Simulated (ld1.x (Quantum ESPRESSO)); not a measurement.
# An odd input for ld1.x (Quantum ESPRESSO) 7.5 (Tc)

Command:

```bash
ld1.x < Tc.in > Tc.out
```

Input:

```
&input
   title='Tc', zed=43., rel=1, dft='PBESOL', iswitch=3,
   config='[Kr] 4d5 5s2 5p0',
   nld=3, rlderiv=3.20, eminld=-5.0, emaxld=5.0, deld=0.02
 /
 &inputp
   pseudotype=3, tm=.true., lloc=-1, rcloc=1.95,
   nlcc=.true., new_core_ps=.true., rcore=1.90,
   which_augfun='PSQ', rmatch_augfun=1.65,
   file_pseudopw='Tc.UPF', file_wfcaegen='ae.wfc', file_wfcncgen='nc.wfc', file_beta='beta', file_chi='chi', file_wfcusgen='us.wfc'
 /
6
5S  1  0   2.00   0.00  2.40  2.95  0.0
5S  1  0   0.00   1.00  2.40  2.95  0.0
4P  2  1   6.00   0.00  1.60  2.10  0.0
5P  3  1   0.00   0.00  1.60  2.10  0.0
4D  3  2   5.00   0.00  1.70  1.85  0.0
4D  3  2   0.00   3.10  1.85  1.70  0.0
 &test
   configts(1)='4p6 4d5 5s2 5p0'
 /
```

This is an input that runs to its end, with one change: rcut and rcutus of 4D swapped. The unchanged file is no sound one. Note: ghost state, extra bound levels that the all-electron valence spectrum of the same l lacks: s at -32.7 eV (p not tested). A true bound ghost makes a file unfit for plane-wave use. Its overlap operator is not positive definite in a basis up to 400 Ry (lowest eigenvalue p -0.99), so the file is unfit for use: the generalised eigenproblem breaks down once the basis is large enough, and its test numbers describe a broken file.

Problem. How does the run end?

Solution. The program refuses the input: "read_psconfig: rcut or rcutus is wrong".

```
Program LD1 v.7.5

 %%%%%%%%%%%%%%%%%%%%%%%%%%%%%%%%%%%%%%%%%%%%%%%%%%%%%%%%%%%%%%%%%%%%%%%%%%%%%%
     Error in routine read_psconfig (1):
     rcut or rcutus is wrong
 %%%%%%%%%%%%%%%%%%%%%%%%%%%%%%%%%%%%%%%%%%%%%%%%%%%%%%%%%%%%%%%%%%%%%%%%%%%%%%

     stopping ...
```
